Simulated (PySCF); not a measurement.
Compound: C5H12FN.
Numbering: `[CH3:1][CH2:2][NH:3][C@@H:4]([CH3:5])[CH2:6][F:7]` (hydrogens: H8, H9, H10 on C1; H11, H12 on C2; H13 on N3; H14 on C4; H15, H16, H17 on C5; H18, H19 on C6)

Torsions of this conformer, `[CH3:1][CH2:2][NH:3][C@@H:4]([CH3:5])[CH2:6][F:7]`: C1–C2–N3–C4 177°, C2–N3–C4–C5 73°, N3–C4–C6–F7 177°.

The closed-shell ground state was solved at several levels (PySCF, density fitting, gas phase, non-relativistic). One conformer (not necessarily the lowest) at the PBE0-D3(BJ)/def2-SVP geometry, without solvent, vibrations or thermal averaging.

| level | basis functions | HOMO (eV) | LUMO (eV) | gap (eV) | dipole (D) |
| --- | --- | --- | --- | --- | --- |
| PBE0/pcSseg-1 | 179 | -6.57 | 1.37 | 7.94 | 2.04 |
| B3LYP/pcJ-1 | 309 | -6.32 | 1.08 | 7.40 | 2.00 |
| KT2/pcSseg-1 | 179 | -5.29 | 0.42 | 5.71 | 1.93 |

Q: Estimate the row for PBE0/def2-SVPD, a basis of 239 functions; the other rows only guide the guess.

A: HOMO -6.63 eV, LUMO 0.66 eV, gap 7.29 eV, dipole 2.05 D.

Q: Over all these levels, which gives the widest orbital gap and which the narrowest?

A: PBE0/pcSseg-1 (global hybrid, 25 % exact exchange) has the widest, 7.94 eV, and KT2/pcSseg-1 (GGA) the narrowest, 5.71 eV. The two share the basis. From the narrowest to the widest the HOMO moves by -1.28 eV and the LUMO by +0.95 eV.

Q: How far do the dipole and the HOMO energy spread over the levels?

A: The dipole runs from 1.93 to 2.05 D (mean 2.00 D) and the HOMO from -6.63 to -5.29 eV.

Wall-clock times with 19 atoms in the input: PBE0/pcSseg-1 NMR shielding, 24 s; KT2/pcSseg-1 NMR shielding, 35 s; TDDFT PBE0/def2-SVPD, 91 s; B3LYP/pcJ-1 indirect spin-spin coupling, 1.8 min. They ran on one thread of Arm Neoverse V1. The times give a sense of scale, and aren't a controlled comparison. The hosts were shared with other jobs, which can slow a run.
